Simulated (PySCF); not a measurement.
The dipole of `C(c1pcc(cc1)SC)=O` from its density and from atomic charges.

Coordinates (GFN2-xTB, Å) and charges (e) from the PBE0/pcSseg-1 density (PySCF):

| atom | x | y | z | Mulliken | IAO | Hirshfeld | ESP-fitted |
| --- | --- | --- | --- | --- | --- | --- | --- |
| C1 | 3.265 | 0.560 | -0.091 | -0.4098 | -0.5109 | -0.1116 | -0.3322 |
| S2 | 2.409 | -0.894 | -0.763 | +0.1167 | +0.1811 | +0.0451 | -0.0915 |
| C3 | 0.699 | -0.630 | -0.418 | -0.2950 | -0.0705 | -0.0022 | -0.3401 |
| C4 | 0.235 | 0.495 | 0.264 | -0.0413 | -0.1755 | -0.0595 | +0.5269 |
| C5 | -1.104 | 0.691 | 0.524 | +0.0594 | -0.1104 | -0.0307 | -0.8767 |
| C6 | -2.113 | -0.187 | 0.146 | -0.5978 | -0.2962 | -0.0861 | +0.4266 |
| C7 | -3.507 | 0.086 | 0.449 | +0.3587 | +0.2454 | +0.1014 | +0.2857 |
| O8 | -4.408 | -0.656 | 0.134 | -0.3645 | -0.4027 | -0.2316 | -0.4285 |
| P9 | -1.861 | -1.695 | -0.720 | +0.6172 | +0.4628 | +0.1472 | -0.1427 |
| C10 | -0.141 | -1.633 | -0.880 | -0.3295 | -0.3978 | -0.1199 | +0.0268 |
| H11 | 4.314 | 0.407 | -0.325 | +0.1703 | +0.1794 | +0.0614 | +0.1962 |
| H12 | 3.132 | 0.608 | 0.985 | +0.1632 | +0.1609 | +0.0506 | +0.1268 |
| H13 | 2.909 | 1.462 | -0.579 | +0.1631 | +0.1613 | +0.0507 | +0.1246 |
| H14 | 0.933 | 1.242 | 0.605 | +0.0955 | +0.1525 | +0.0480 | +0.0371 |
| H15 | -1.393 | 1.588 | 1.058 | +0.0983 | +0.1546 | +0.0544 | +0.2748 |
| H16 | -3.704 | 1.030 | 0.996 | +0.0625 | +0.0972 | +0.0401 | +0.0285 |
| H17 | 0.327 | -2.462 | -1.395 | +0.1329 | +0.1689 | +0.0427 | +0.1575 |

Compute μ = Σ q r for each scheme (1 e·Å = 4.803 D) and compare with the dipole of the full density.

The full density gives (4.77, 3.14, 1.18) D, 5.83 D in size; dipole vectors point from the negative to the positive end.

```
    scheme    μx    μy     μz  size (D)  share of the full size (%)  angle to the full dipole (°)
  Mulliken  3.15  0.80   0.06      3.25                          56                            22
       IAO  4.34  0.79  -0.06      4.41                          76                            26
 Hirshfeld  3.64  0.88   0.07      3.75                          64                            22
ESP-fitted  4.80  3.13   1.18      5.85                         100                             0
```

Which set comes closest?

Length of the difference vector: ESP-fitted 0.03 D, IAO 2.68 D, Hirshfeld 2.76 D, Mulliken 3.06 D. Closest: ESP-fitted. The schemes that divide the density aren't constrained to reproduce the dipole.

What is left for the Hirshfeld atoms' own dipoles?

The Hirshfeld atoms' densities add up to the full density, so μ = Σ q r + Σ (atomic dipoles). The atomic dipoles sum to (4.77, 3.14, 1.18) − (3.64, 0.88, 0.07) = (1.13, 2.26, 1.11) D, 2.76 D in size.

With the origin at the mean of the coordinates, (0.000, 0.001, -0.001) Å, which are the largest single terms, by size, of the IAO dipole along the direction of the full one?

O8 +7.61, C1 -7.25, P9 -5.74, C7 -3.22, H11 +3.17 D; all 17 atoms together +3.97 D. The single terms depend on the origin, their sum doesn't.

Give the size of the full dipole in other units.

5.83 D = 2.294 au = 1.214 e·Å = 19.45 × 10⁻³⁰ C·m.

One conformer (not necessarily the lowest) at the GFN2-xTB geometry, without solvent, vibrations or thermal averaging.

Conformer computed: `[CH3:1][S:2][c:3]1[cH:4][cH:5][c:6]([CH:7]=[O:8])[p:9][cH:10]1`: C1–S2–C3–C4 -1°, C5–C6–C7–O8 180°.

Timing: the PBE0/pcSseg-1 NMR shielding run behind this (17 atoms in its input) took 49 s of wall time on one thread (processor not recorded).
